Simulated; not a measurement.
Ionisation ladder of palladium, from Pd I to Pd XXII. Each ion is in the ground configuration listed by NIST, and IE = E(next ion) - E(this ion). Calculated with a radial shooting solver on a logarithmic mesh with Libxc functionals: scalar-relativistic Kohn-Sham, BLYP, spin-polarised, spherical densities, finite nucleus; open shells are filled with parallel spins first (spin-orbit coupling, left out, can overturn this in heavy ions); Fermi nuclear charge, rms radius 4.5318 fm.

species       configuration  E (hartree)  IE, Delta-SCF (eV)  -e(HOMO) (eV)     HOMO  <r> HOMO (bohr)  IE, NIST (eV)       kind  error (eV)
Pd I              [Kr] 4d10  -5046.36281               8.918          4.026       4d             1.60          8.337       exp.      +0.581
Pd II              [Kr] 4d9  -5046.03509              20.198         14.223  4d down             1.47           19.4  semi-emp.      +0.768
Pd III             [Kr] 4d8  -5045.29281              33.215         26.460  4d down             1.39         32.930  semi-emp.      +0.285
Pd IV              [Kr] 4d7  -5044.07219              47.576         40.198  4d down             1.32             46     theory      +1.576
Pd V               [Kr] 4d6  -5042.32380              63.061         55.151  4d down             1.26             61     theory      +2.061
Pd VI              [Kr] 4d5  -5040.00634              84.326         75.595    4d up             1.20             84     theory      +0.226
Pd VII             [Kr] 4d4  -5036.90741              102.38         93.229    4d up             1.16            101     theory        +1.4
Pd VIII            [Kr] 4d3  -5033.14493              121.23         111.70    4d up             1.13            120     theory        +1.2
Pd IX              [Kr] 4d2  -5028.68975              140.79         130.92    4d up             1.10            141     theory        -0.2
Pd X               [Kr] 4d1  -5023.51574              160.98         150.81    4d up             1.07            160     theory        +1.1
Pd XI                  [Kr]  -5017.60001              239.91         228.54       4p            0.935          238.6  semi-emp.        +1.3
Pd XII    [Ar] 3d10 4s2 4p5  -5008.78341              262.94         251.46  4p down            0.921            260     theory        +2.9
Pd XIII   [Ar] 3d10 4s2 4p4  -4999.12069              286.14         274.59  4p down            0.907            286     theory        +0.1
Pd XIV    [Ar] 3d10 4s2 4p3  -4988.60507              316.47         304.21    4p up            0.892            311     theory        +5.5
Pd XV     [Ar] 3d10 4s2 4p2  -4976.97506              341.27         328.94    4p up            0.880            342     theory        -0.7
Pd XVI    [Ar] 3d10 4s2 4p1  -4964.43346              366.03         353.79    4p up            0.868          369.1  semi-emp.        -3.1
Pd XVII       [Ar] 3d10 4s2  -4950.98193              431.77         419.27       4s            0.824            427     theory        +4.8
Pd XVIII      [Ar] 3d10 4s1  -4935.11476              461.15         448.18    4s up            0.814          457.5  semi-emp.        +3.7
Pd XIX            [Ar] 3d10  -4918.16778              812.34         782.44       3d            0.347            810     theory        +2.3
Pd XX              [Ar] 3d9  -4888.31469              873.51         842.92  3d down            0.342            869     theory        +4.5
Pd XXI             [Ar] 3d8  -4856.21394              936.01         904.78  3d down            0.336            933     theory        +3.0
Pd XXII            [Ar] 3d7  -4821.81615              999.78         967.94  3d down            0.331           1000     theory        -0.2

Reference values: NIST Atomic Spectra Database (exp. = measured, semi-emp. = semi-empirical, theory = theoretical value adopted there). Errors are taken from the NIST values before rounding. The ionisation energy per charge of the ion left behind rises most, in proportion, at Pd XIX ([Ar] 3d10), from 25.619 to 42.755 eV. Against the entries that are not theoretical the mean signed error is +2.1 % and the largest +7.0 %. Open shells are spherical and high-spin; term and fine-structure splittings are not resolved.

Cost: 23 timed runs behind this took 0.14 to 0.27 s of wall time each (median 0.2 s), on one thread (processor not recorded).
